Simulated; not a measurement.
Reaction (formal exchange of groups at a C–O bond): `C[O][In]([Cl])[Br]` + `BS[SiH3]` → `CBS[SiH3]` + `[OH][In]([Cl])[Br]`

Computed with an electronic-structure code on PBE0-D4/def2-TZVP structures; ΔE is electronic, products minus reactants. CCSD(T)/CBS is the MP2 limit (def2-TZVPP, def2-QZVPP) plus CCSD(T) − MP2 in def2-TZVPP, frozen cores. Functionals use def2-TZVPP. B3LYP here is the variant with VWN-RPA as its local correlation; programs differ in this. HSE06 is defined as in plane-wave codes. def2 core potentials past Kr. For Br, In outer-core shells are correlated without core-valence functions, which leaves a few kJ/mol of doubt a bond. Scalar relativity is left out up to krypton. One conformer a species, not always the lowest.

`C[O][In]([Cl])[Br]`:

Cartesian coordinates in Å:
```
C 0.140 1.351 0.302
O -0.469 0.171 0.776
In -0.279 -1.547 -0.144
Cl -1.236 -3.417 0.777
Br 0.944 -1.621 -2.261
H -0.589 2.167 0.351
H 0.995 1.616 0.933
H 0.495 1.280 -0.734
```

`BS[SiH3]`:

Z-matrix (Å, degrees):
```
Si
S 1 2.156
H 1 1.482 2 109.9
H 1 1.483 2 107.0 3 -119.4
H 1 1.482 2 109.9 3 121.2
B 2 1.775 1 99.5 3 -60.7
H 6 1.192 2 116.9 1 180.0
H 6 1.195 2 121.4 1 0.0
```

`CBS[SiH3]`:

```xyz
11

C     1.174    0.766    1.725
B     0.261    0.124    0.641
S     0.426    0.583   -1.084
Si   -1.105   -0.668   -1.923
H     0.550    1.251    2.486
H     1.895    1.493    1.350
H     1.716   -0.023    2.259
H    -0.569   -0.688    0.940
H    -0.807   -2.097   -1.657
H    -1.114   -0.423   -3.387
H    -2.428   -0.319   -1.350
```

`[OH][In]([Cl])[Br]`:

Z-matrix (Å, degrees):
```
In
O 1 1.962
Br 1 2.427 2 120.5
Cl 1 2.310 2 118.2 3 -180.0
H 2 0.962 1 111.6 3 -180.0
```

```tsv
level	ΔE (kcal/mol)	difference from CCSD(T)/CBS
LDA (SPW92)	-27.4	-0.9
PBE-D4	-26.5	0.0
revPBE-D4	-26.4	0.1
BLYP-D4	-24.6	1.9
r2SCAN-D4	-27.1	-0.6
PBE0-D4	-27.1	-0.6
B3LYP-D4	-25.3	1.2
r2SCAN0-D4	-27.5	-1.0
BHLYP-D4	-25.4	1.1
CAM-B3LYP-D4	-25.6	0.9
ωB97X-V	-25.6	0.9
ωB97M-V	-26.8	-0.3
B2PLYP	-25.9	0.6
PBE-QIDH	-27.5	-1.0
PBE	-26.5	0.0
BLYP	-24.6	1.9
r2SCAN	-27.1	-0.6
PBE0	-27.1	-0.6
B3LYP	-25.3	1.2
r2SCANh	-27.3	-0.8
r2SCAN0	-27.5	-1.0
HSE06	-27.1	-0.6
BHLYP	-25.5	1.0
LC-ωPBE	-27.4	-0.9
RPA@PBE/def2-TZVPP	-23.4	3.1
HF/def2-SVP	-21.8	4.7
MP2/def2-SVP	-25.0	1.5
CCSD/def2-SVP	-23.0	3.5
CCSD(T)/def2-SVP	-22.8	3.7
HF/def2-TZVPP	-23.9	2.6
MP2/def2-TZVPP	-27.6	-1.1
SCS-MP2/def2-TZVPP	-25.8	0.7
CCSD/def2-TZVPP	-25.8	0.7
CCSD(T)/def2-TZVPP	-25.8	0.7
HF/def2-QZVPP	-23.8	2.7
MP2/def2-QZVPP	-27.9	-1.4
SCS-MP2/def2-QZVPP	-26.2	0.3
HF/CBS(def2)	-23.8	2.7
MP2/CBS(def2)	-28.3	-1.8
CCSD/CBS(def2)	-26.5	0.0
CCSD(T)/CBS	-26.5	0
```

Largest T1 diagnostic among the species: 0.014.

Leaving LDA and LC-ωPBE aside and taking each functional with its dispersion term where it has one, the values, not all of them listed here, spread over 2.9 kcal/mol, from B97M-V to BLYP-D4. LDA lies −0.9 kcal/mol from PBE without D4. In def2-TZVPP, CCSD(T) changes the Hartree–Fock value by −1.9 kcal/mol (the triples alone add +0.0 kcal/mol) and MP2 changes it by −3.7 kcal/mol. At CCSD(T), def2-SVP lies +3.7 kcal/mol from the extrapolated value and def2-TZVPP +0.7 kcal/mol.

CCSD(T)/CBS has its own doubt, a few kJ/mol and more with outer-core shells, so smaller differences from it don't rank the levels.

Wall times of runs on species here (5 to 11 atoms): revPBE-D4/def2-TZVPP single point (4 runs), 1.9 to 3.4 s each on 2 to 4 threads; PBE0-D4/def2-TZVPP single point (4 runs), 2.4 to 8 s each on 2 to 4 threads; CAM-B3LYP-D4/def2-TZVPP single point (4 runs), 3 to 9.5 s each on 2 to 4 threads; r2SCAN0-D4/def2-TZVPP single point (4 runs), 4.4 to 11 s each on 2 to 4 threads; wB97M-V/def2-TZVPP single point (4 runs), 10 to 21 s each on 2 to 4 threads; PBE0-D4/def2-TZVP vibrational analysis (4 runs), 72 s to 3.4 min each on 2 to 4 threads, plus one NVIDIA H100 GPU for one of the runs. They ran on AMD EPYC 7R13 or Arm Neoverse V1 (where recorded). Some hosts and some GPUs were shared, so the times are rough. The program was a development build.
